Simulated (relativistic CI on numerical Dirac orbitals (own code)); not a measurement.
# Calculated levels, Lr⁸⁹⁺

Computed by Dirac-Coulomb-Breit CI, orbitals from a KLI potential per configuration, a model potential for QED, unscaled Slater integrals (own radial code, finite nucleus).

Configuration list (outside the closed core [Ne]): 3s²3p², 3s²3p3d, 3s3p³, 3s²3d², 3p⁴, 3s3p²3d, 3p²3d², 3s3p3d², 3p³3d, 3s²3d4s, 3s²3d4p, 3s²3p4s, 3s3p3d4s, 3s²3p4p, 3p³4s, 3s3p3d4p. Levels of other configurations are missing.

The lowest level is 3s²3p² ³P0, with 67 % of that term; Hund's rules for 3s²3p² give ³P with J = 0, in agreement.

| No. | Configuration | Term | J | E (Ry) | % | Lifetime (s) | jj configuration (%) |
| --- | --- | --- | --- | --- | --- | --- | --- |
| 1 | 3s²3p² | ³P | 0 | 0.000 | 67 |  | 3p1/2^2 (100) |
| 2 | 3s²3p² | ³P | 1 | 137.254 | 100 | 2.77e-11 | 3p1/2 3p3/2 (100) |
| 3 | 3s²3p² | ¹D | 2 | 138.175 | 66 | 3.10e-10 | 3p1/2 3p3/2 (100) |
| 4 | 3s3p³(2P°) | ³P° | 2 | 159.147 | 48 | 1.37e-11 | 3s 3p3/2 (96) |
| 5 | 3s3p³(2P°) | ¹P° | 1 | 161.484 | 22 | 1.31e-13 | 3s 3p3/2 (67) |
| 6 | 3s²3p3d | ³F° | 2 | 161.776 | 73 | 3.49e-11 | 3p1/2 3d3/2 (97) |
| 7 | 3s²3p3d | ³D° | 1 | 168.010 | 34 | 8.02e-15 | 3p1/2 3d3/2 (67) |
| 8 | 3s3p²(1S)<2S>3d | ³D | 1 | 184.259 | 48 | 7.18e-12 | 3s 3p1/2^2 3d3/2 (100) |
| 9 | 3s3p²(1S)<2S>3d | ³D | 2 | 185.168 | 30 | 6.97e-12 | 3s 3p1/2^2 3d3/2 (100) |
| 10 | 3s²3p3d | ³P° | 2 | 191.408 | 47 | 4.96e-13 | 3p1/2 3d5/2 (99) |
| 11 | 3s²3p3d | ³F° | 3 | 191.718 | 47 | 6.08e-13 | 3p1/2 3d5/2 (100) |
| 12 | 3s3p²(1S)<2S>3d | ³D | 3 | 213.412 | 39 | 5.92e-13 | 3s 3p1/2^2 3d5/2 (100) |
| 13 | 3s3p²(1S)<2S>3d | ³D | 2 | 215.117 | 26 | 5.57e-13 | 3s 3p1/2^2 3d5/2 (100) |
| 14 | 3s²3p² | ³P | 2 | 276.468 | 65 | 6.29e-12 | 3p3/2^2 (99) |
| 15 | 3s²3p² | ¹S | 0 | 278.757 | 66 | 8.12e-12 | 3p3/2^2 (99) |
| 16 | 3s3p³(2D°) | ³D° | 2 | 294.955 | 50 | 9.00e-14 | 3s 3p1/2 3p3/2^2 (93) |
| 17 | 3s3p³(2D°) | ³D° | 3 | 297.233 | 94 | 1.33e-13 | 3s 3p1/2 3p3/2^2 (94) |
| 18 | 3s3p³(2P°) | ³P° | 0 | 297.988 | 75 | 9.96e-14 | 3s 3p1/2 3p3/2^2 (75) |
| 19 | 3s3p³(2D°) | ¹D° | 2 | 299.325 | 43 | 4.48e-14 | 3s 3p1/2 3p3/2^2 (57) |
| 20 | 3s3p³(2P°) | ³P° | 1 | 299.732 | 22 | 7.15e-14 | 3s 3p1/2 3p3/2^2 (64) |
| 21 | 3s3p³(2P°) | ³P° | 1 | 301.648 | 35 | 1.26e-14 | 3s 3p1/2 3p3/2^2 (99) |
| 22 | 3s²3p3d | ³F° | 3 | 303.486 | 49 | 1.89e-14 | 3p3/2 3d3/2 (94) |
| 23 | 3s²3p3d | ³P° | 0 | 304.939 | 75 | 1.14e-14 | 3p3/2 3d3/2 (75) |
| 24 | 3s²3p3d | ³P° | 1 | 304.998 | 34 | 8.65e-15 | 3p3/2 3d3/2 (64) |
| 25 | 3s3p³(2D°) | ¹D° | 2 | 305.270 | 34 | 7.22e-15 | 3p3/2 3d3/2 (51) |
| 26 | 3s3p²(3P)<4P>3d | ⁵F | 2 | 318.277 | 36 | 5.16e-13 | 3s 3p1/2 3p3/2 3d3/2 (89) |
| 27 | 3s3p²(3P)<4P>3d | ⁵D | 0 | 318.782 | 77 | 2.58e-12 | 3s 3p1/2 3p3/2 3d3/2 (97) |
| 28 | 3s3p²(3P)<4P>3d | ⁵D | 1 | 319.014 | 48 | 6.44e-13 | 3s 3p1/2 3p3/2 3d3/2 (100) |
| 29 | 3s3p²(3P)<4P>3d | ⁵F | 3 | 319.696 | 39 | 5.55e-13 | 3s 3p1/2 3p3/2 3d3/2 (99) |
| 30 | 3s3p²(1D)<2D>3d | ³G | 4 | 321.701 | 33 | 4.79e-12 | 3s 3p1/2 3p3/2 3d3/2 (99) |
| 31 | 3p⁴ | ³P | 2 | 321.949 | 31 | 6.40e-14 | 3s 3p1/2 3p3/2 3d3/2 (50) |
| 32 | 3s3p²(3P)<2P>3d | ³F | 2 | 323.017 | 48 | 4.05e-14 | 3s 3p1/2 3p3/2 3d3/2 (81) |
| 33 | 3p⁴ | ¹S | 0 | 323.773 | 35 | 5.69e-14 | 3p3/2^2 (53) |
| 34 | 3s3p²(3P)<4P>3d | ³D | 3 | 324.280 | 27 | 1.67e-14 | 3s 3p1/2 3p3/2 3d3/2 (99) |
| 35 | 3s3p²(1D)<2D>3d | ³P | 1 | 324.897 | 22 | 1.56e-14 | 3s 3p1/2 3p3/2 3d3/2 (99) |
| 36 | 3s3p²(1D)<2D>3d | ³G | 3 | 325.137 | 30 | 1.56e-14 | 3s 3p1/2 3p3/2 3d3/2 (99) |
| 37 | 3s3p²(3P)<2P>3d | ³D | 1 | 325.274 | 42 | 1.47e-14 | 3s 3p1/2 3p3/2 3d3/2 (100) |
| 38 | 3s3p²(1D)<2D>3d | ³D | 2 | 325.870 | 25 | 1.05e-14 | 3s 3p1/2 3p3/2 3d3/2 (80) |
| 39 | 3s²3p3d | ³F° | 4 | 328.042 | 99 | 1.63e-11 | 3p3/2 3d5/2 (99) |
| 40 | 3s²3d² | ³F | 2 | 328.132 | 23 | 7.99e-15 | 3s 3p1/2 3p3/2 3d3/2 (48) |
| 41 | 3s3p²(1D)<2D>3d | ³D | 1 | 328.735 | 36 | 7.71e-15 | 3s 3p1/2 3p3/2 3d3/2 (99) |
| 42 | 3s²3d² | ³P | 0 | 329.092 | 25 | 9.85e-15 | 3d3/2^2 (39) |
| 43 | 3s²3p3d | ¹D° | 2 | 329.286 | 44 | 6.78e-13 | 3p3/2 3d5/2 (99) |
| 44 | 3s²3p3d | ³D° | 3 | 331.397 | 67 | 2.96e-13 | 3p3/2 3d5/2 (98) |
| 45 | 3s²3d² | ³F | 2 | 332.585 | 32 | 5.29e-15 | 3s 3p1/2 3p3/2 3d3/2 (49) |
| 46 | 3s²3p3d | ¹P° | 1 | 332.719 | 61 | 3.99e-13 | 3p3/2 3d5/2 (99) |
| 47 | 3s²3d² | ³P | 0 | 335.465 | 33 | 4.79e-15 | 3d3/2^2 (53) |
| 48 | 3s3p<3P°>3d²(3F) | ⁵G° | 2 | 343.661 | 33 | 3.50e-13 | 3s 3p1/2 3d3/2^2 (74) |
| 49 | 3s3p²(3P)<4P>3d | ⁵D | 4 | 346.057 | 46 | 3.24e-12 | 3s 3p1/2 3p3/2 3d5/2 (99) |
| 50 | 3p³(2P°)3d | ³P° | 0 | 346.131 | 42 | 2.30e-13 | 3p3/2 3d3/2 (63) |
| 51 | 3s3p<1P°>3d²(3F) | ³G° | 3 | 346.306 | 21 | 1.75e-12 | 3s 3p1/2 3d3/2^2 (74) |
| 52 | 3s3p<3P°>3d²(3F) | ⁵G° | 2 | 346.592 | 19 | 4.26e-14 | 3p3/2 3d3/2 (55) |
| 53 | 3p³(2P°)3d | ³D° | 1 | 347.198 | 29 | 7.72e-14 | 3p3/2 3d3/2 (80) |
| 54 | 3s3p²(3P)<4P>3d | ³P | 2 | 348.447 | 33 | 1.28e-13 | 3s 3p1/2 3p3/2 3d5/2 (96) |
| 55 | 3p³(2P°)3d | ³F° | 3 | 348.538 | 20 | 1.54e-14 | 3p3/2 3d3/2 (73) |
| 56 | 3s3p²(1D)<2D>3d | ³G | 5 | 348.641 | 65 | 1.85e-11 | 3s 3p1/2 3p3/2 3d5/2 (100) |
| 57 | 3s3p²(3P)<4P>3d | ³F | 3 | 349.498 | 37 | 3.44e-13 | 3s 3p1/2 3p3/2 3d5/2 (98) |
| 58 | 3s3p²(1D)<2D>3d | ³D | 3 | 350.668 | 61 | 1.35e-13 | 3s 3p1/2 3p3/2 3d5/2 (95) |
| 59 | 3s3p²(3P)<4P>3d | ³P | 1 | 351.029 | 32 | 3.12e-13 | 3s 3p1/2 3p3/2 3d5/2 (99) |
| 60 | 3s3p²(1D)<2D>3d | ³F | 4 | 351.187 | 42 | 1.95e-13 | 3s 3p1/2 3p3/2 3d5/2 (95) |
| 61 | 3s3p<1P°>3d²(3F) | ³D° | 1 | 351.328 | 33 | 1.35e-14 | 3s 3p1/2 3d3/2^2 (98) |
| 62 | 3s3p<3P°>3d²(1S) | ³P° | 0 | 351.592 | 34 | 1.05e-14 | 3s 3p1/2 3d3/2^2 (64) |
| 63 | 3s3p²(1D)<2D>3d | ¹D | 2 | 351.629 | 34 | 8.75e-14 | 3s 3p1/2 3p3/2 3d5/2 (97) |
| 64 | 3s3p²(3P)<2P>3d | ³D | 3 | 352.163 | 35 | 3.19e-14 | 3s 3p1/2 3p3/2 3d5/2 (81) |
| 65 | 3s3p<3P°>3d²(1S) | ³P° | 1 | 352.308 | 21 | 1.01e-14 | 3s 3p1/2 3d3/2^2 (83) |
| 66 | 3s3p²(3P)<2P>3d | ³F | 4 | 352.425 | 52 | 5.52e-14 | 3s 3p1/2 3p3/2 3d5/2 (82) |
| 67 | 3s3p²3d | ³D | 1 | 352.707 | 27 | 6.80e-14 | 3s 3p1/2 3p3/2 3d5/2 (81) |
| 68 | 3s3p<3P°>3d²(3F) | ³D° | 2 | 352.765 | 24 | 7.72e-15 | 3s 3p1/2 3d3/2^2 (81) |
| 69 | 3s3p²3d | ³P | 2 | 354.029 | 20 | 1.19e-13 | 3s 3p1/2 3p3/2 3d5/2 (68) |
| 70 | 3s3p²(3P)<2P>3d | ¹F | 3 | 354.249 | 29 | 2.15e-14 | 3s 3p1/2 3p3/2 3d5/2 (81) |

Energies count from the lowest computed level; ° marks odd parity; lifetimes are radiative, by E1, M1, E2, M2 decay to levels of this space only. Percentages are summed over parent terms; the parents shown are those of the largest component, closed shells are left out there, and <> holds an intermediate term. Filled j subshells are mostly left out of the jj labels.

The mean weight of the leading LS term, summed over parents, in these 70 levels is 43 %, and that of the leading jj configuration (from the same eigenvectors) 85 %, so jj coupling describes them better and the LS labels are nominal.

At this charge energies of transitions that change n are usually good to better than 1 %, and those within a shell (Δn = 0) to a few per cent.

LS names give the leading component of a level, which can be under half, so a name can repeat, a term be missing and a line seem to break the LS rules.

The run behind this took 1.2 s of wall time on one thread (processor not recorded).
